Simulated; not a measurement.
The numbers below are computed, except where a source is named.
Exchange energies: the exact (Fock) value of the Kohn-Sham orbitals and density-functional approximations, in hartree. Species: Cm3+ [Rn] 5f7; Cd [Kr] 4d10 5s2; Ge2+ [Ar] 3d10 4s2; Os3+ [Xe] 4f14 5d5; Lr74+ [Ar] 3d10 4s1. Code: a radial shooting solver on a logarithmic mesh with Libxc functionals. Model: non-relativistic Kohn-Sham, exchange-only PBE, spin-polarised, spherical densities, point nucleus. Every spin shell is full or empty, so the densities are truly spherical. Functionals are evaluated on that one density, not self-consistently.

functional,Cm3+,Cd,Ge2+,Os3+,Lr74+
exact,-461.878,-148.722,-76.8139,-316.140,-321.965
LDA,-445.65,-141.45,-72.484,-304.01,-305.28
B88,-462.10,-148.82,-77.026,-316.56,-321.49
PBE,-460.30,-148.15,-76.655,-315.25,-319.93
RPBE,-460.77,-148.44,-76.877,-315.65,-320.78
WC,-459.19,-147.48,-76.180,-314.32,-318.40
SOGGA,-454.10,-145.35,-74.928,-310.51,-313.91
B86b,-461.77,-148.79,-77.037,-316.36,-321.30
EV93,-459.28,-148.38,-77.080,-314.80,-321.19
APBE,-462.80,-149.26,-77.333,-317.15,-322.28
TPSS,-459.67,-148.38,-76.925,-315.03,-320.28
revTPSS,-457.74,-147.42,-76.364,-313.48,-318.31
SCAN,-461.90,-149.03,-77.102,-316.50,-321.96
r2SCAN,-460.83,-148.63,-76.904,-315.76,-321.15
MS2,-458.73,-147.92,-76.646,-314.23,-319.31
MVS,-462.03,-148.86,-76.919,-316.53,-321.57

Cost: 5 timed runs behind this took 0.2 to 0.45 s of wall time each (median 0.32 s), on one thread (processor not recorded).
